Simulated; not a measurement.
Geometry (Å), basis def2-TZVPD:
```xyz
4

W      0.14754    -0.07594     0.18022
O      1.60725    -0.77888    -0.36763
O     -0.62097    -1.08501     1.32748
Cl    -1.10635     1.20769    -1.23619
```

Output of a run of the program:

```
WARN dft: RAYON_NUM_THREADS=1 ignored (pool sized by the plan → 1); use --threads N
Functional definition: B3LYP
integrals: 0.09 GiB planned
1070 factors; their error is unknown
mean field: 1.03 GiB planned
mean field evaluation 1: about -18431.0189 eV, gradient 7.2e1 eV
mean field evaluation 2: about -18130.4223 eV, gradient 2.5e2 eV
mean field evaluation 4: about -18448.6731 eV, gradient 9.3e0 eV
mean field evaluation 8: about -18449.0168 eV, gradient 1.9e-1 eV
mean field evaluation 16: about -18449.0595 eV, gradient 9.4e-4 eV
mean field -18449.05950811 eV, -677.9904317012 hartree, gradient 8.2e-5 eV, S^2 0.755681; 0 other end points of the search recorded, 0 dependent functions left out
the calculation of the forces begins
reference -18449.05978201 eV, -677.9904417671 hartree; 24, 23 occupied and 145, 146 virtual orbitals, 1070 factors
Total energy: -18449.05978201 eV, -677.9904417671 hartree
Atom 0 at     0.147537    -0.075940     0.180222 Å, force    -0.004711     0.021182    -0.002367 eV/Å
Atom 1 at     1.607249    -0.778878    -0.367633 Å, force     0.037044    -0.016913    -0.009948 eV/Å
Atom 2 at    -0.620967    -1.085010     1.327482 Å, force    -0.015895    -0.024186     0.030325 eV/Å
Atom 3 at    -1.106353     1.207688    -1.236189 Å, force    -0.016437     0.019918    -0.018010 eV/Å
Dipole moment:    -0.089896     0.477128    -0.032001 e Å
```

Write an input that produces this run.

Several could match; the one computed here: 
Input:
```yaml
crystal:
  periodic: [false, false, false]
  atoms:
    - {symbol: W, position_ang: [0.14753708, -0.07594046, 0.18022181]}
    - {symbol: O, position_ang: [1.60724901, -0.77887845, -0.36763259]}
    - {symbol: O, position_ang: [-0.62096651, -1.08500986, 1.32748219]}
    - {symbol: Cl, position_ang: [-1.10635317, 1.20768825, -1.23618887]}
basis:
  gaussian:
    orbitals: def2-TZVPD
hamiltonian:
  xc: {name: B3LYP}
magnetization: {spin_polarized: true, initial_magnetization: 1}
output: {forces: true}
```
